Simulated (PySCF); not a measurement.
All of these have the formula C7H12. Theory: PySCF, TDDFT CAM-B3LYP/def2-SVPD, vertical, gas phase, core orbitals frozen in the response. Geometries: GFN2-xTB; one conformer of each isolated species. Triplets are in the Tamm–Dancoff approximation.

A. `C#CCCC(C)C`
B. `C=C(CC)C1CC1`
C. `C=C(C)CC1CC1`
D. `[C@H]12C[C@@H](CCC2)C1`

Lowest singlet levels (six at most, fewer where fewer were computed) with oscillator strengths:

1. 6.98 eV (f 0.048); 7.20 eV (f 0.376); 7.76 eV (f 0.001); 7.80 eV (f 0.021); 7.96 eV (f 0.007); 8.08 eV (f 0.036); T1 4.45 eV
2. 6.67 eV (f 0.000); 6.92 eV (f 0.002); 6.93 eV (f 0.001); 7.55 eV (f 0.033); 7.60 eV (f 0.050); 8.34 eV (f 0.042); T1 5.53 eV
3. 7.78 eV (f 0.000); 8.06 eV (f 0.028); 8.26 eV (f 0.015); 8.39 eV (f 0.009); 8.41 eV (f 0.008); 8.60 eV (f 0.029); T1 7.61 eV
4. 6.68 eV (f 0.242); 6.72 eV (f 0.021); 7.16 eV (f 0.013); 7.40 eV (f 0.002); 7.61 eV (f 0.041); 7.86 eV (f 0.006); T1 4.24 eV

Question: Match each spectrum to its molecule.

Answer: 1 = C, 2 = A, 3 = D, 4 = B.
- A: S1 at 6.67 eV, HOMO→LUMO+4 (24%), HOMO-1→LUMO+5 (14%), HOMO-1→LUMO+1 (11%); Löwdin shares by element: HOMO carbon 83% or more (atoms not listed hold the other 17%); LUMO carbon 38% or more (atoms not listed hold the other 62%); HOMO -9.06 and LUMO 1.31 eV.
- B: S1 at 6.68 eV, HOMO→LUMO+1 (96%); Löwdin shares by element: HOMO carbon 76% or more (atoms not listed hold the other 24%); LUMO carbon 40% or more (atoms not listed hold the other 60%); HOMO -7.99 and LUMO 1.45 eV; point group Cs.
- C: S1 at 6.98 eV, HOMO→LUMO (69%), HOMO→LUMO+3 (12%), HOMO→LUMO+1 (12%); Löwdin shares by element: HOMO carbon 80% or more (atoms not listed hold the other 20%); LUMO carbon 34% or more, hydrogen 8% or more (atoms not listed hold the other 57%); HOMO -8.39 and LUMO 1.39 eV.
- D: S1 at 7.78 eV, HOMO→LUMO (94%); Löwdin shares by element: HOMO carbon 54% or more (atoms not listed hold the other 46%); LUMO carbon 31% or more (atoms not listed hold the other 69%); HOMO -9.23 and LUMO 1.37 eV; point group Cs, 1 of its 6 listed states under f = 0.0005.
A and B have S1 within 0.01 eV of each other; their strongest listed levels stand at 7.60 eV (f 0.050) and 6.68 eV (f 0.242).

Run times: 4 timed runs behind this (TDDFT CAM-B3LYP/def2-SVPD; inputs of 19 atoms) took 51 to 95 s of wall time each, on one thread (processor not recorded).
